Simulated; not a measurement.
Consider the ligand exchange at a Ge–N bond: `[CH3][GeH]([NH2])[Cl]` + HCl → `[CH3][GeH]([Cl])[Cl]` + NH₃.

Isolated molecules relaxed with PBE0-D4/def2-TZVP; ΔE leaves out vibrations. CBS: MP2 limit from def2 TZ/QZ plus the TZ coupled-cluster correction, frozen cores. This one scheme is used for every species. DFT in def2-TZVPP. For Ge outer-core shells are correlated without core-valence functions, which leaves a few kJ/mol of doubt a bond. Scalar relativity is left out up to krypton. One conformer a species, not always the lowest.

`[CH3][GeH]([NH2])[Cl]`:

Cartesian coordinates in Å:
```
C -1.105 -0.456 0.888
Ge -0.074 0.453 -0.474
N 1.702 0.313 -0.093
Cl -0.577 -0.510 -2.370
H -0.818 -1.507 0.924
H -0.918 0.002 1.860
H -2.167 -0.392 0.654
H -0.394 1.939 -0.680
H 2.314 0.792 -0.739
H 2.036 -0.634 0.029
```

HCl:

Cartesian coordinates in Å:
```
Cl 0.109 -0.109 0.621
H -0.109 0.109 -0.621
```

`[CH3][GeH]([Cl])[Cl]`:

Z-matrix (Å, degrees):
```
C
Ge 1 1.931
H 1 1.090 2 109.6
H 1 1.091 2 109.6 3 120.4
H 1 1.090 2 109.1 3 -119.8
Cl 2 2.149 1 108.8 3 178.1
Cl 2 2.149 1 108.8 3 61.4
H 2 1.532 1 117.0 3 -60.2
```

NH₃:

Cartesian coordinates in Å:
```
N -0.016 -0.212 -0.185
H -0.038 -0.545 0.771
H 0.839 0.318 -0.296
H -0.785 0.439 -0.290
```

```json
{"species": "`[CH3][GeH]([NH2])[Cl]`", "B2PLYP energy (Eh)": "-2633.21834"}
{"species": "HCl", "B2PLYP energy (Eh)": "-460.68739"}
{"species": "`[CH3][GeH]([Cl])[Cl]`", "B2PLYP energy (Eh)": "-3037.39266"}
{"species": "NH₃", "B2PLYP energy (Eh)": "-56.53655"}
```

Work out ΔE.

ΔE = (-3037.39266) + (-56.53655) − (-2633.21834) − (-460.68739) = -0.02348 Eh = -14.7 kcal/mol. CCSD(T)/CBS gives -14.2 kcal/mol.

Largest T1 diagnostic among the species: 0.010.

Leaving LDA and LC-ωPBE aside and taking each functional with its dispersion term where it has one, the values, not all of them listed here, spread over 1.9 kcal/mol, from B97M-V to CAM-B3LYP-D4. LDA lies +1.8 kcal/mol from PBE without D4. In def2-TZVPP, CCSD(T) changes the Hartree–Fock value by +2.3 kcal/mol (the triples alone add +0.0 kcal/mol) and MP2 changes it by +1.7 kcal/mol.

Wall times of runs on species here (2 to 10 atoms): PBE0-D4/def2-TZVPP single point (4 runs), 0.2 to 3.6 s each; CAM-B3LYP-D4/def2-TZVPP single point (4 runs), 0.25 to 4.1 s each; LC-wPBE/def2-TZVPP single point (2 runs), 0.75 to 2.8 s each; B97M-V/def2-TZVPP single point (4 runs), 0.7 to 11 s each; CCSD(T)/def2-TZVPP single point (4 runs), 0.25 s to 3 min each; PBE0-D4/def2-TZVP vibrational analysis (4 runs), 1.5 s to 2.4 min each. They ran on 2 to 4 threads of various AMD EPYC and Arm Neoverse processors (where recorded). Some hosts were shared, so the times are rough. The program was a development build.
